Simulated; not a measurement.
Species: a nucleus of charge 98.5 with 96 electrons. Configuration: [Rn] 5f10. Calculated with a radial shooting solver on a logarithmic mesh with Libxc functionals: Dirac Kohn-Sham, PBE, spin-unpolarised, spherical densities, point nucleus; open shells fill j = l - 1/2 first.

Normalised radial functions P(r) = r R(r) (large component), r in bohr:

r           6s1/2    6p3/2
0.001068   0.0889   0.0018
0.001233   0.0961   0.0023
0.001436   0.1039   0.0030
0.001658   0.1114   0.0039
0.001915   0.1188   0.0050
0.00223    0.1263   0.0065
0.002575   0.1329   0.0084
0.002974   0.1385   0.0107
0.003462   0.1430   0.0139
0.003998   0.1454   0.0177
0.004617   0.1453   0.0225
0.005375   0.1418   0.0287
0.006208   0.1344   0.0359
0.007227   0.1216   0.0452
0.008346   0.1038   0.0558
0.009639   0.0800   0.0681
0.01122    0.0480   0.0831
0.01296    0.0114   0.0989
0.01497   -0.0305   0.1158
0.01742   -0.0784   0.1338
0.02012   -0.1241   0.1496
0.02324   -0.1658   0.1622
0.02705   -0.1993   0.1691
0.03124   -0.2143   0.1665
0.03637   -0.2052   0.1505
0.042     -0.1678   0.1198
0.04851   -0.1005   0.0726
0.05647   -0.0016   0.0062
0.06522    0.1067  -0.0670
0.07532    0.2097  -0.1406
0.08769    0.2847  -0.2031
0.1013     0.2972  -0.2307
0.1179     0.2288  -0.2100
0.1362     0.0878  -0.1360
0.1572    -0.1005  -0.0158
0.1831    -0.2937   0.1346
0.2114    -0.4043   0.2588
0.2442    -0.3890   0.3208
0.2842    -0.2164   0.2824
0.3283     0.0577   0.1418
0.3791     0.3520  -0.0692
0.4413     0.5635  -0.2995
0.5097     0.5767  -0.4464
0.5933     0.3606  -0.4587
0.6852    -0.0120  -0.3140
0.7914    -0.4404  -0.0467
0.9213    -0.8226   0.2951
1.064     -1.0310   0.5951
1.229     -1.0637   0.8093
1.431     -0.9395   0.9082
1.652     -0.7342   0.8826
1.908     -0.5092   0.7675
2.221     -0.3034   0.5924
2.565     -0.1628   0.4174
2.986     -0.0726   0.2573
3.449     -0.0288   0.1444
3.983     -0.0096   0.0708
4.637     -0.0024   0.0282
5.355     -0.0005   0.0099

6s1/2: eigenvalue -78.091 eV, 5 radial nodes at r = 0.0135, 0.0566, 0.146, 0.319, 0.682 bohr, <r> = 1.28 bohr, 90 % of the charge inside 1.83 bohr. 6p3/2: eigenvalue -41.828 eV, 4 radial nodes at r = 0.0572, 0.160, 0.363, 0.809 bohr, <r> = 1.68 bohr, 90 % of the charge inside 2.43 bohr.

Timing: the calculation behind this took 0.23 s of wall time on one thread (processor not recorded).
